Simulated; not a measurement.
**Ligand exchange: GaH(CH3)2 + B(NH2)3 → Ga(CH3)2(NH2) + BH(NH2)2**

Species: GaH(CH3)2, singlet; B(NH2)3, singlet; Ga(CH3)2(NH2), singlet; BH(NH2)2, singlet. The partners trade H for NH2: Ga–H and B–NH2 bonds give way to Ga–NH2 and B–H.

Shapes, held fixed at every level: PBE0-D4/def2-TZVP. Programs: an electronic-structure code. Electronic energies: no zero-point or thermal term.

Task: Estimate ΔE of this reaction.

Result: The highest level, CCSD(T)/def2-TZVPP, gives ΔE = +2.4 kJ/mol; the levels span +0.4 to +12.0. That is about zero within the method's error. The column of differences is taken from that level and isn't an error. No measured value is set beside it here. Relativity is left out for Ga unless named. Correlated rows may include outer-core shells of Ga, which these sets cover unevenly. Core time is wall time times threads, on shared x86 and Arm servers, and rough.

```tsv
level	kind	ΔE (kJ/mol)	less CCSD(T)/def2-TZVPP	core time (sum over the molecules)
SPW92/def2-TZVPP	LDA	+11.3	+8.9	17 s
PBE-D4/def2-TZVPP	GGA	+5.1	+2.7	28 s
PBE0-D4/def2-TZVPP	global hybrid	+10.8	+8.4	30 s
r2SCAN0-D4/def2-TZVPP	global hybrid	+12.0	+9.6	48 s
wB97M-V/def2-TZVPP	range-separated hybrid	+10.6	+8.2	1.8 min
MP2/def2-TZVPP	perturbation theory	+0.4	-2.0	–
CCSD(T)/def2-SVP	coupled cluster or CI	+3.0	+0.6	60 s
CCSD(T)/def2-TZVPP	coupled cluster or CI	+2.4	0.0	17 min
```

Timing: 30 timed runs behind this (inputs of 8 to 12 atoms) needed 0.95 s to 3.8 min of wall time each (median 4.3 s), on 2 to 4 threads (processor not recorded), plus one NVIDIA H100 GPU for one of the runs. Some GPUs were shared, and the program was a development build.
